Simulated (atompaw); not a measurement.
Si (Z = 14) PAW (atompaw): all-electron and pseudo phase curves

atompaw 4.2.0.5 input, output lines left out:

```
Si 14
GGA-PBE loggrid 1500 logderivrange -3 5 201
3 3 0 0 0 0
3 1 2
0 0 0
c
c
v
c
v
1
1.70 1.55 1.55 0.90
y
2.7
n
y
0.05
n
custom polynom vanderbiltortho besselshape
2 -0.5 troulliermartins
1.70
1.70
1.50
1.70
```

The phase is arctan(r·u′/u) with u = r·R(r), unwrapped; energies in Ry, scanned from -3 to 5 Ry. A pole is an energy at which the radial function vanishes at the test radius. The pseudo phase is shifted by a multiple of π to meet the all-electron one at the reference energy, and phase errors are pseudo minus all-electron; the curves can meet again beyond the range given. Levels narrower than the energy grid can be missing from the lists of poles.

**Question.** For each channel, where are the poles, and over which energies does the pseudopotential scatter like the atom?

**Answer.**

```tsv
channel	radius (bohr)	reference energy (Ry)	poles, all-electron	poles, pseudo	unbroken range about the reference energy with phases within 0.05 rad	phase error 1 Ry above the reference energy (rad)
s	1.71	-0.79	4.35	4.35	the whole range	-0.000
p	1.71	-0.30	none	3.81	below 3.4	-0.000
```

Note: ghost state, extra bound levels that the all-electron valence spectrum of the same l lacks: s at -258.4 eV. A true bound ghost makes a file unfit for plane-wave use.

Phases in the s channel:

```
E (Ry)  all-electron  pseudo
 -3.00         1.086   1.085
 -2.52         1.008   1.008
 -2.04         0.895   0.894
 -1.56         0.716   0.716
 -1.08         0.422   0.422
 -0.60        -0.028  -0.028
 -0.12        -0.527  -0.527
  0.36        -0.890  -0.890
  0.84        -1.113  -1.113
  1.32        -1.252  -1.253
  1.80        -1.345  -1.345
  2.28        -1.412  -1.412
  2.76        -1.462  -1.462
  3.24        -1.502  -1.502
  3.72        -1.535  -1.535
  4.20        -1.563  -1.563
  4.68        -1.588  -1.588
```

Run time: the atompaw run behind this took 0.29 s on one thread (processor not recorded).
